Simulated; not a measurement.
The structure below was handed to an optimiser as a first guess. [Al(Me)(OSi(OH)3)]+, ligands placed rigidly round Al1: bent 90.

```xyz
13

Al     1.1110    -0.0752    -1.9536
C      2.4979    -0.0752    -0.5666
H      2.6599    -1.1009    -0.2180
H      2.1666     0.5486     0.2720
H      3.4301     0.3251    -0.9808
O     -0.0288    -0.0752    -0.8138
Si    -1.3657     0.0349     0.2859
O     -2.0896     1.3401    -0.2910
O     -0.7031     0.1222     1.7417
O     -2.2148    -1.3053     0.1019
H     -3.0369     1.4252    -0.3634
H     -0.3170     0.9073     2.1232
H     -2.1094    -2.0713     0.6623
```
Charge +1, spin multiplicity 1.

Problem. What does the optimisation end at, by PBE0/def2-SVP, restricted?

Solution. After 67 energy evaluations the energy has fallen by 73.0 kcal/mol and it rearranges, and the centre is planar with angles of 82°, 130° and 147°. Against the intended bonding: Newly counted as bonds: Al1–O9 (4.12 → 1.86 Å). The end point (C1): minimum.

Final distances Al1–C2 1.904 Å, Al1–O6 1.731 Å, Al1–O9 1.861 Å; angles at Al1 82, 130, 147°.

Bonds are judged by distance (1.2 times the sum of covalent radii, 1.32 for bridging hydrogen, 1.5 where pieces are held stiffly; atoms across a flat four-ring of two O, N, S or halogen bridges, and doubly bridged s-block atoms, are not joined).
